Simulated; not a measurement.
```yaml
crystal:
  periodic: [true, true, true]
  atoms:
    - {symbol: Si, position_ang: [-1.250313, 0.275957, -0.334913]}
    - {symbol: C, position_ang: [0.532296, 0.724401, 0.253630]}
    - {symbol: N, position_ang: [1.230386, -0.596334, 0.481539]}
    - {symbol: In, position_ang: [1.020577, -2.565379, -0.346648]}
    - {symbol: H, position_ang: [-1.940460, 1.340776, -1.001361]}
    - {symbol: H, position_ang: [-1.984956, -0.295902, 0.753996]}
    - {symbol: H, position_ang: [-1.056699, -0.890355, -1.398273]}
    - {symbol: H, position_ang: [0.482533, 1.261435, 1.135169]}
    - {symbol: H, position_ang: [1.952020, -0.498263, 1.099660]}
    - {symbol: H, position_ang: [1.017365, 1.270623, -0.509998]}
basis:
  gaussian: {orbitals: def2-SVPD}
total_charge: 1
magnetization: {spin_polarized: true, initial_magnetization: 1}
hamiltonian: {xc: {name: r2SCANh}, dispersion: d3bj}
scf: {lower_state_search: off}
```

```sh
$ dft run in.yaml --threads 4 --pin off --events-out ev --progress --plain --max-ram 10444MiB
```

It prints (some lines left out):

```
Error: YAML parse error: error: line 2 column 3: crystal: missing field `lattice` (a structure is typed as `lattice` and `atoms`, a molecule's as `atoms` in Å alone, or read from a run's directory, `checkpoint`)
 --> <input>:2:3
1 | crystal:
2 |   periodic: [true, true, true]
3 |   atoms:
4 |     - {symbol: Si, position_ang: [-1.250313, 0.275957, -0.334913]}
```

In this input the molecule is marked periodic without a cell. The program refused the input.
